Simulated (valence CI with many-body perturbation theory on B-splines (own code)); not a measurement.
From CI to CI+MBPT in Sg²⁵⁺

Calculated by relativistic CI+MBPT: three valence electrons over a frozen Dirac-Fock core [Xe] 4f14 5d10, radial functions for each j: 8 s, 8 p, 9 d, 9 f, 6 g, 3 h, 2 i, with the one-electron correlation potential Σ1 (screened to all orders), the two-electron term Σ2, the three-electron term Σ3, Breit, model QED; selected single and double excitations, second order for the rest (own B-spline code, finite nucleus).

No measured spectrum was set against this ion. As an estimate, terms of the open shell hold to a few per cent of their energy, and close levels can change places; configurations with another count of f electrons can be misplaced by thousands of cm⁻¹. Core correlation moves these levels by up to 13000 cm⁻¹, and in measured spectra 5 to 20 % of such shifts remained as error; rates that hang on mixing are uncertain with them. The start configuration was taken from a lighter ion of the sequence.

Each rung adds one term. CI alone is the Dirac-Coulomb CI over the frozen core; QED comes last and gives the full result, which names the levels. Energies are above (5f5/2 6s^2) J=5/2 on the same rung, in eV.

Levels are named by their leading jj configuration (3d3/2^4 stands for four electrons in 3d with j = 3/2), which in mixed levels can hold well under half, so a name can repeat and another be missing. Letters in brackets count levels of one name in rising energy.

```
                      Level  CI alone       Σ1       Σ2       Σ3    Breit      QED    Full
         (5f5/2^2 6s) J=7/2     2.386  +0.3273  -0.9773  +0.0238  -0.5541  -0.5944  0.6111
         (5f5/2^2 6s) J=9/2     3.306  +0.3325  -0.8580  +0.0173  -0.5671  -0.5955   1.635
         (5f5/2^2 6s) J=3/2     4.135  +0.3389  -1.0201  +0.0225  -0.5433  -0.5932   2.340
         (5f5/2^2 6s) J=5/2     4.862  +0.3411  -0.9541  +0.0201  -0.5496  -0.5943   3.126
            (5f5/2^3) J=9/2     7.990  +0.6530  -1.9740  -0.0105  -1.1057  -1.1909   4.361
         (5f7/2 6s^2) J=7/2     5.616  +0.1437  +0.0501  -0.0037  -0.1490  +0.0234   5.681
(5f5/2 5f7/2 6s) J=11/2 [a]     7.884  +0.4732  -0.8341  +0.0210  -0.7125  -0.5723   6.259
 (5f5/2 5f7/2 6s) J=9/2 [a]     8.299  +0.4656  -0.8475  +0.0194  -0.6959  -0.5742   6.666
 (5f5/2 5f7/2 6s) J=7/2 [a]     8.533  +0.4716  -0.8871  +0.0238  -0.6883  -0.5723   6.881
            (5f5/2^3) J=3/2    10.840  +0.6611  -2.0841  +0.0157  -1.0760  -1.1902   7.167
         (5f5/2^2 6s) J=1/2     9.252  +0.3616  -1.1630  +0.0242  -0.5401  -0.5910   7.343
 (5f5/2 5f7/2 6s) J=9/2 [b]     9.389  +0.4705  -0.7852  +0.0117  -0.7042  -0.5755   7.806
 (5f5/2 5f7/2 6s) J=5/2 [a]     9.654  +0.4635  -0.9052  +0.0175  -0.6738  -0.5760   7.980
 (5f5/2 5f7/2 6s) J=7/2 [b]     9.898  +0.4734  -0.7900  +0.0160  -0.6961  -0.5748   8.327
            (5f5/2^3) J=5/2    12.768  +0.6730  -2.1133  +0.0017  -1.0805  -1.1794   9.069
 (5f5/2^2 5f7/2) J=11/2 [a]    12.630  +0.7922  -1.8972  -0.0042  -1.2519  -1.1700   9.099
    (5f5/2 5f7/2 6s) J=13/2    10.861  +0.5169  -0.9411  +0.0207  -0.7664  -0.5668   9.124
 (5f5/2 5f7/2 6s) J=3/2 [a]    11.802  +0.4757  -1.1091  +0.0216  -0.6675  -0.5731   9.950
 (5f5/2 5f7/2 6s) J=5/2 [b]    11.715  +0.4764  -0.9924  +0.0160  -0.6830  -0.5745   9.957
```

The middle columns are the shifts that each term adds.

**Question.** How does the ionisation energy move along the ladder, and which term matters most?

**Answer.** CI alone 611.77, + Σ1 614.99, + Σ2 615.81, + Σ3 615.78, + Breit 614.71, + QED 613.60 eV. The largest step is Σ1, 3.23 eV.

Timing: the calculation behind this took 3 min of wall time on one thread of Arm Neoverse V1. The host was shared, so the time is rough.
